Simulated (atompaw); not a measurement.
V (Z = 23): PAW (atompaw) pseudisation with PBE, scalar-relativistic reference atom.

atompaw 4.2.0.5 was run on this input:

```
V 23
GGA-PBE scalarrelativistic loggrid 1500 logderivrange -7 5 301
4 4 3 0 0 0
4 0 1.5
4 1 0
3 2 3.5
0 0 0
c
c
v
v
c
v
v
v
2
2.15 1.85 1.55 1.55
n
n
y
0.8
n
custom polynom2 7 10 vanderbiltortho besselshape
3 -0.5 troulliermartins
1.35
2.15
1.15
2.15
2.15
2.15
PWSCFOUT
UPFDX 0.0125d0 UPFXMIN -7.d0 UPFZMESH 23.d0
END
```

Command:

```bash
atompaw < V.input > V.log
```

Output (summary file):

```
Completed calculations for V (AE)

 Exchange-correlation type: GGA, Perdew-Burke-Ernzerhof

 Radial integration grid is logarithmic
 r0 =   3.5730895E-04 h =   8.2181060E-03   n =      1500 rmax =   8.0000000E+01

 Scalar relativistic calculation

 AEatom converged in  34 iterations
   nz     =  23.00
   delta  =       2.520754762308E-15

 All Electron Orbital energies:
  n  l      occupancy      energy
  1  0      2.0000000E+00 -3.9414768E+02
  2  0      2.0000000E+00 -4.4120692E+01
  3  0      2.0000000E+00 -5.0113278E+00
  4  0      1.5000000E+00 -3.1170270E-01
  2  1      6.0000000E+00 -3.6811122E+01
  3  1      6.0000000E+00 -3.0923782E+00
  4  1      0.0000000E+00 -8.9618693E-02
  3  2      3.5000000E+00 -2.6500243E-01

 Total energy
   Total                    :    -1898.00644398840996

 ---
 Completed calculations for V (SC)

 Exchange-correlation type: GGA, Perdew-Burke-Ernzerhof

 Radial integration grid is logarithmic
 r0 =   3.5730895E-04 h =   8.2181060E-03   n =      1500 rmax =   8.0000000E+01

 Scalar relativistic calculation

 SCatom converged in   4 iterations
   nz     =  23.00
   delta  =       4.533065849446E-17

 Valence Electron Orbital energies:
  n  l      occupancy      energy
   3  0      2.0000000E+00 -5.0113278E+00
   4  0      1.5000000E+00 -3.1170270E-01
   3  1      6.0000000E+00 -3.0923782E+00
   4  1      0.0000000E+00 -8.9618693E-02
   3  2      3.5000000E+00 -2.6500243E-01

 Total energy
   Total                    :    -1898.00644399005296
   Valence                  :     -213.41210994536701

 PAW parameters:
       lmax =            2
         rc =    2.1509258434835821
        irc =         1060
   rc_shape =    1.8551136906029022
    rc_vloc =    1.5610044248963681
    rc_core =    1.5610044248963681
   Vloc: Norm-conserving Troullier-Martins with l= 3;e=  -5.0000E-01
   Projector type: improved polynomial pseudization + Vanderbilt ortho.
   Bessel compensation charge shape zeroed at   1.8551E+00

 Number of basis functions     6
 No.   n  nodes  l      Energy         Cp coeff         Occ
  1    3    2    0   -0.5011328E+01  0.2014480E+00  0.2000000E+01
  2    4    3    0   -0.3117027E+00  0.6926917E+01  0.1500000E+01
  3    3    1    1   -0.3092378E+01  0.1683176E+01  0.6000000E+01
  4    4    2    1   -0.8961869E-01  0.2174710E+02  0.0000000E+00
  5    3    0    2   -0.2650024E+00 -0.5463541E+01  0.3500000E+01
  6  999    1    2    0.8000000E+00 -0.2099524E+01  0.0000000E+00

 Eigenvalues of overlap operator (in the basis of projectors):
    1        4.83482924E-01
    2        8.31164965E-01
    3        2.45894034E+00
    4        1.74559692E+02
    5        4.96402464E+02
    6        1.69382431E+05

 Orbital leakage outside PAW augmentation regions
   orb  is_core?  %out_of_sphere
   1 0    T           0.00
   2 0    T           0.00
   3 0    F           0.60
   4 0    F          86.04
   2 1    T           0.00
   3 1    F           1.70
   4 1    F          95.94
   3 2    F          20.66

 Summary of PAW energies
   Total valence energy     :   -213.40948060288790
   Smooth energy            :     13.19243677057376
   One center               :   -226.60191737346165
   Smooth kinetic           :     36.03599522858669
   Vloc energy              :    -21.79989631073643
   Smooth exch-corr         :    -12.05760802992322
   One-center xc            :    -78.33038839428539
```

The run took about 3.1 s on one core of a shared server CPU.
